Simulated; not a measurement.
Reactions of GeH$_{6}$O$_{2}$Si (`O[SiH](O)[GeH3]`).

Gas-phase electronic energies from the program, PBE0-D4/def2-TZVP geometries. CCSD(T)/CBS is the MP2 limit (def2-TZVPP, def2-QZVPP) plus CCSD(T) − MP2 in def2-TZVPP, frozen cores. This one scheme is used for every species. Elements past krypton have def2 core potentials. For Ga, Ge, W outer-core shells are correlated without core-valence functions, which leaves a few kJ/mol of doubt a bond. Scalar relativity is left out up to krypton. One conformer a species, not always the lowest. Close contacts that the SMILES don't draw, and that count in the energies: Ga···O 2.24 Å in `O[SiH]([GeH3])[CH2][GaH2]`; Ga···S 2.69 Å in `C=C(S)[CH2][GaH2]`.

Task: Order these by ΔE at CCSD(T)/CBS, lowest first. (An estimate is asked.)
A. `O[SiH](O)[GeH3]` + `[CH3][GaH2]` → `O[SiH]([GeH3])[CH2][GaH2]` + H₂O
B. `O[SiH](O)[GeH3]` → `[OH][GeH3]` + `O[SiH]`
C. `O[SiH](O)[GeH3]` + `C[SiH2]C(N)F` → `C[SiH2][SiH](O)O` + `N[CH](F)[GeH3]`
D. `O[SiH](O)[GeH3]` + `OCBCl` → `ClBC[O][GeH3]` + `O[SiH2]O`
E. `O[SiH](O)[GeH3]` + `C=C(S)[CH2][GaH2]` → `O[SiH]([GeH3])[CH2][GaH2]` + `C=C(O)S`
F. `O[SiH](O)[GeH3]` + `S[SiH2]Cl` → `Cl[SiH2][S][GeH3]` + `O[SiH2]O`
G. `O[SiH](O)[GeH3]` + `[NH]=[W](=[NH])([NH2])[Cl]` → `O[SiH](Cl)[GeH3]` + `[NH]=[W](=[NH])([NH2])[OH]`
H. `O[SiH](O)[GeH3]` + CH₃SH → `CS[SiH](O)O` + GeH₄

Result: H (-0.70 eV), F (-0.48 eV), D (-0.11 eV), C (+0.29 eV), G (+0.43 eV), A (+0.57 eV), E (+1.10 eV), B (+2.91 eV).

Largest T1 diagnostic: 0.020, for `[NH]=[W](=[NH])([NH2])[OH]`.

Wall-clock times of runs on species here (3 to 14 atoms): PBE0-D4/def2-TZVPP single point (22 runs), 0.2 to 8.5 s each on 2 to 4 threads, plus one NVIDIA H100 GPU for 2 of the runs; PBE0-D4/def2-TZVP vibrational analysis (15 runs), 0.8 s to 4 min each on 2 to 4 threads, plus one NVIDIA H100 GPU for one of the runs. They ran on various AMD EPYC, Arm Neoverse and Intel Xeon processors (where recorded). Some hosts and some GPUs were shared, and the program was a development build.
